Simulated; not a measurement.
Question: Ionisation of neutral plutonium, [Rn] 5f6 7s2, to [Rn] 5f6 7s1 as the strength of local exchange is varied. All-electron calculation, Dirac Kohn-Sham, Slater X-alpha exchange (alpha = 2/3 is LDA exchange), no correlation, spin-unpolarised, spherical densities, finite nucleus; open shells fill j = l - 1/2 first; Fermi nuclear charge, rms radius 5.8948 fm. Program: a radial shooting solver on a logarithmic mesh with Libxc functionals.

alpha  E(Pu) (hartree)  exchange (hartree)  IE (eV)  -e of the level emptied (eV)  <r> of it (bohr)
0.667      -29645.3144           -473.4830    5.672                 3.190 (7s1/2)             4.208
0.768      -29717.1025           -546.5653    6.147                 3.616 (7s1/2)             4.103
0.789      -29732.0515           -561.8055    6.250                 3.710 (7s1/2)             4.081
0.807      -29744.8713           -574.8809    6.340                 3.792 (7s1/2)             4.062
x          -29775.5195           -606.1623    6.557                 3.992 (7s1/2)             4.017

Which alpha was used in the last row?

Answer: alpha = 0.85. NIST Atomic Spectra Database: 6.026 eV (measured). The Delta-SCF value meets it near alpha = 0.74. Spin polarisation and multiplet splitting are left out, so open shells lie too high by an amount that depends on their filling.

Beside tabulated values, note that spin-unpolarised runs miss the spin-polarisation part of the exchange energy of open shells.

Cost: 10 timed runs behind this took 0.17 to 0.19 s of wall time each (median 0.18 s), on one thread (processor not recorded).
